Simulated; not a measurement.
Reactions of H$_{5}$NSeSi (`N[SiH2][SeH]`).

Gas-phase electronic energies from the program, PBE0-D4/def2-TZVP geometries. CCSD(T)/CBS is the MP2 limit (def2-TZVPP, def2-QZVPP) plus CCSD(T) − MP2 in def2-TZVPP, frozen cores. This one scheme is used for every species. For Se outer-core shells are correlated without core-valence functions, which leaves a few kJ/mol of doubt a bond. Scalar relativity is left out up to krypton. Each species was taken in one conformer, which may not be the lowest.

Question: Order these by ΔE at CCSD(T)/CBS, lowest first. (Best estimate.)
A. `N[SiH2][SeH]` + `OCOC[SiH3]` → `[SiH3]C[SeH]` + `N[SiH2]OCO`
B. `N[SiH2][SeH]` + H₂Se → `[SeH][SeH]` + `N[SiH3]`
C. `N[SiH2][SeH]` + `N=[CH][AlH][OH]` → `N=C[SiH2][SeH]` + `[NH2][AlH][OH]`
D. `N[SiH2][SeH]` + PH₃ → `P[SiH2][SeH]` + NH₃

Answer: A (-90.1 kJ/mol), C (-40.2 kJ/mol), D (+30.3 kJ/mol), B (+75.7 kJ/mol).

Largest T1 diagnostic: 0.013, for `N=[CH][AlH][OH]`.

Wall times of runs on species here: PBE0-D4/def2-TZVP vibrational analysis (10 runs), 4.5 s to 2.6 min each. They ran on 2 to 4 threads of various AMD EPYC and Arm Neoverse processors (where recorded). Some shared hosts; development build.
